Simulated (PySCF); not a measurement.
A species of formula C4H11NSi has this rotational fingerprint, computed with PySCF 2.14.0, PBE0-D3(BJ)/def2-SVP geometry optimisation, gas phase:

```
Rotational constants : A = 5198, B = 1553, C = 1310 MHz
Dipole components    : |μa| = 2.23 D, |μb| = 0.32 D, |μc| = 0.08 D
Inertial defect      : -36.82 u·Å²
κ                    : -0.87
```

Question: Which structure is it? (One computed conformer of each.)
A. `[H]/[N:6]=[CH:5]\[SiH2:4][CH:2]([CH3:1])[CH3:3]` with C1–C2–Si4–C5 -58°, C2–Si4–C5–N6 113°
B. `[CH3:1][NH:2][C@@H:3]1[CH2:4][CH2:5][SiH2:6]1` with C1–N2–C3–C4 178°, N2–C3–C4–C5 -83°, C3–C4–C5–Si6 -25°, C4–C5–Si6–C3 20°, N2–C3–Si6–C5 90°
C. `[NH2:1][SiH2:2][CH:3]1[CH2:4][CH2:5][CH2:6]1` with H–N1–Si2–C3 161° and -60°, N1–Si2–C3–C4 -163°, Si2–C3–C4–C5 100°, C3–C4–C5–C6 16°, C4–C5–C6–C3 -17°, Si2–C3–C6–C5 -99°

Answer: A. It is [H]/N=C\[SiH2]C(C)C, an asymmetric top, point group C1. The candidates at the same level (rigid rotor, commonest isotopes):

```csv
SMILES,A (MHz),B (MHz),C (MHz),μa (D),μb (D),μc (D),Δ (u·Å²),point group,rotor
CN[C@@H]1CC[SiH2]1,4709,2187,1772,0.64,0.87,0.34,-53.18,C1,asymmetric top
N[SiH2]C1CCC1,5844,1762,1573,0.76,0.47,0.69,-52.00,C1,near-prolate asymmetric top
[H]/N=C\[SiH2]C(C)C,5198,1553,1310,2.23,0.32,0.08,-36.82,C1,asymmetric top
```

`CN[C@@H]1CC[SiH2]1` has B 41 % too high; `N[SiH2]C1CCC1` has C 20 % too high. No structure here is proved a minimum.

Cost: 3 timed runs behind this (PBE0-D3(BJ)/def2-SVP geometry optimisation; inputs of 17 atoms) needed 71 s to 2.7 min of wall time each, on one thread of Intel Xeon at 2.5 GHz or Intel Xeon at 2.7 GHz (where recorded). Some hosts were shared with other jobs, which can slow a run.
